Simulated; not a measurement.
Compare A (`N[Si]1(O)C[SiH2]1`) with its isomer B (`[SiH3]N[SiH]1CO1`).

Isolated molecules relaxed with PBE0-D4/def2-TZVP; ΔE leaves out vibrations. CCSD(T)/CBS adds triple-zeta CCSD(T) − MP2 to the extrapolated MP2 energy (def2 sets, frozen cores). Functionals use def2-TZVPP. B3LYP here is the variant with VWN-RPA as its local correlation; programs differ in this. One conformer a species, not always the lowest.

Problem. Which is lower in electronic energy at CCSD(T)/CBS, and by how much? (Best estimate.)

Solution. The program gave: A, by 35.3 kJ/mol.

Problem. Give E(B) − E(A) in kJ/mol with HF/def2-TZVPP, B3LYP, ωB97M-V, r2SCAN-D4, CCSD/def2-TZVPP, B2PLYP, PBE0-D4. (An estimate is asked.)

Solution. Computed: HF/def2-TZVPP 7.4, B3LYP 28.1, ωB97M-V 33.3, r2SCAN-D4 44.2, CCSD/def2-TZVPP 28.5, B2PLYP 27.6, PBE0-D4 51.2. None reverses the order clearly.

Largest T1 diagnostic: 0.013.

In def2-TZVPP, CCSD(T) changes the Hartree–Fock value by +23.9 kJ/mol (the triples alone add +2.8 kJ/mol) and MP2 changes it by +24.6 kJ/mol.

Wall-clock times of runs on species here (12 atoms): PBE0-D4/def2-TZVPP single point (2 runs), 2.9 to 3.6 s each; CCSD(T)/def2-TZVPP single point (2 runs), 2 to 2.6 min each. They ran on 4 threads of Arm Neoverse V2 or Intel Xeon Platinum 8259CL. The hosts were shared, so the times are rough. The program was a development build.
